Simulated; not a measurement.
All-electron atom: Ac II in [Rn] 7s1 6d1 (not the ground configuration). Calculated with a radial shooting solver on a logarithmic mesh with Libxc functionals: scalar-relativistic Kohn-Sham, r2SCAN, spin-unpolarised, spherical densities, finite nucleus; meta-GGA in the generalised Kohn-Sham scheme; Fermi nuclear charge, rms radius 5.6697 fm.

Normalised radial functions P(r) = r R(r), r in bohr:

r,5p,6p
0.0009116,0.0039,0.0015
0.001255,0.0065,0.0026
0.001715,0.0107,0.0042
0.002362,0.0178,0.0070
0.003253,0.0294,0.0117
0.004479,0.0483,0.0191
0.006169,0.0780,0.0309
0.008427,0.1214,0.0481
0.01161,0.1839,0.0728
0.01598,0.2624,0.1038
0.02201,0.3412,0.1349
0.03031,0.3806,0.1503
0.04141,0.3181,0.1253
0.05702,0.0919,0.0352
0.07853,-0.2641,-0.1057
0.1081,-0.5212,-0.2056
0.1489,-0.3382,-0.1285
0.2035,0.2897,0.1226
0.2802,0.7613,0.2951
0.3859,0.3160,0.0829
0.5314,-0.7585,-0.3386
0.7318,-1.3404,-0.3943
1.008,-0.9957,0.1168
1.377,-0.4013,0.6887
1.896,-0.0832,0.8290
2.611,-0.0080,0.5441
3.596,-0.0003,0.2115
4.952,0.0000,0.0473
6.765,0.0000,0.0056
9.316,0.0000,0.0002
12.83,0.0000,0.0000

5p: eigenvalue -184.60 eV, 3 radial nodes at r = 0.0623, 0.179, 0.426 bohr, <r> = 0.805 bohr, 90 % of the charge inside 1.15 bohr. 6p: eigenvalue -26.553 eV, 4 radial nodes at r = 0.0622, 0.177, 0.411, 0.952 bohr, <r> = 1.97 bohr, 90 % of the charge inside 2.84 bohr.

The run behind this took 0.2 s on one thread (processor not recorded).
